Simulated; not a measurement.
Reactions of CH$_{5}$B$_{2}$ClO (`OCBBCl`).

Computed with an electronic-structure code on PBE0-D4/def2-TZVP structures; ΔE is electronic, products minus reactants. CCSD(T)/CBS adds triple-zeta CCSD(T) − MP2 to the extrapolated MP2 energy (def2 sets, frozen cores). This one scheme is used for every species, atoms too. Functionals use def2-TZVPP. Open shells (•) are unrestricted, without spin–orbit coupling. Spin–orbit coupling would lower the free atoms: a little for B, C, Cl, O. One conformer a species, not always the lowest. Close contacts that the SMILES don't draw, and that count in the energies: B···O 1.69 Å in `OCBBCl`; Cl···Al 2.55 Å in `[CH3][Al]([CH3])[O]BCl`; O···B 1.68 Å in `BCO`.

```
                                                            reaction  CCSD/CBS(def2) (kJ/mol)  PBE-D4 (kJ/mol)
`OCBBCl` + `[CH3][Al]([CH3])[OH]` → `[CH3][Al]([CH3])[O]BCl` + `BCO`                     -175             -168
                                 `OCBBCl` + `NBO` → `OBNCO` + `BBCl`                       39               57
                         `OCBBCl` + `O[SiH3]` → `OCBO[SiH3]` + `BCl`                     -158             -128
                       `OCBBCl` + `N[SiH2]S` → `OCN[SiH2]S` + `BBCl`                       30               43
                              `OCBBCl` → 2 B• + C• + Cl• + 5 H• + O•                     3552             3726
                                    `OCBBCl` + H₂S → `SBBCl` + CH₃OH                     -101              -92
                                  `OCBBCl` + CH₃SH → `CSBCl` + `BCO`                     -100             -102
                                    `OCBBCl` + HCl → `OCBCl` + `BCl`                     -119             -103
                                      `OCBBCl` + H₂ → `BBCl` + CH₃OH                      -29                0
                                     `OCBBCl` + H₂O → `OBCO` + `BCl`                     -163             -143
```

Question: Give the CCSD(T)/CBS values in the same order. (Best estimate.)

Answer: Computed: -177, 46, -151, 35, 3609, -97, -103, -115, -17, -157 kJ/mol.

Largest T1 diagnostic: 0.015, for `SBBCl`.

Wall-clock times of runs on species here (2 to 13 atoms): PBE-D4/def2-TZVPP single point (22 runs), 0.1 to 5.5 s each on 2 to 4 threads, plus one NVIDIA H100 GPU for one of the runs; PBE0-D4/def2-TZVP vibrational analysis (17 runs), 0.15 s to 4.7 min each on 2 to 4 threads. They ran on various AMD EPYC, Arm Neoverse and Intel Xeon processors (where recorded). Some hosts and some GPUs were shared, so the times are rough. The program was a development build.
